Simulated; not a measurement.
Reactions of CH₈O₂Si₂ (`OC[SiH2]O[SiH3]`).

Calculated with an electronic-structure code (gas phase, PBE0-D4/def2-TZVP geometries, no zero-point term in ΔE). CCSD(T)/CBS adds triple-zeta CCSD(T) − MP2 to the extrapolated MP2 energy (def2 sets, frozen cores). This one scheme is used for every species. For Br, Se outer-core shells are correlated without core-valence functions, which leaves a few kJ/mol of doubt a bond. Scalar relativity is left out up to krypton. One conformer a species, not always the lowest.

Problem. Order these by ΔE at CCSD(T)/CBS, lowest first. (Estimate.)
A. `OC[SiH2]O[SiH3]` + `Brc1ccccc1` → `[SiH3]O[SiH2]Br` + `OCc1ccccc1`
B. `OC[SiH2]O[SiH3]` + `BN` → `BN[SiH2]CO` + `O[SiH3]`
C. `OC[SiH2]O[SiH3]` + H–F → `OC[SiH2]F` + `O[SiH3]`
D. `OC[SiH2]O[SiH3]` + `C#C[SeH]` → `C#C[Se][SiH3]` + `OC[SiH2]O`
E. `OC[SiH2]O[SiH3]` + `CC(=O)O` → `OC[SiH2]O` + `CC(=O)O[SiH3]`
F. `OC[SiH2]O[SiH3]` → `C[SiH](O)O[SiH3]`
G. `OC[SiH2]O[SiH3]` + NH₃ → `N[SiH2]O[SiH3]` + CH₃OH
H. `OC[SiH2]O[SiH3]` + `O[SiH](F)N[SiH3]` → `[SiH3]N[SiH2]O[SiH3]` + `OC[SiH](O)F`

Solution. F (-55.3 kcal/mol), A (-34.4 kcal/mol), G (-17.6 kcal/mol), C (-3.8 kcal/mol), H (+1.3 kcal/mol), E (+6.9 kcal/mol), D (+10.6 kcal/mol), B (+17.6 kcal/mol).

Largest T1 diagnostic: 0.015, for `CC(=O)O`.

Wall-clock times of runs on species here: PBE0-D4/def2-TZVP vibrational analysis (16 runs), 1.2 s to 9 min each. They ran on 2 to 4 threads of various AMD EPYC and Arm Neoverse processors (where recorded), plus one NVIDIA H100 GPU for 3 of the runs. Some shared hosts and GPUs; development build.
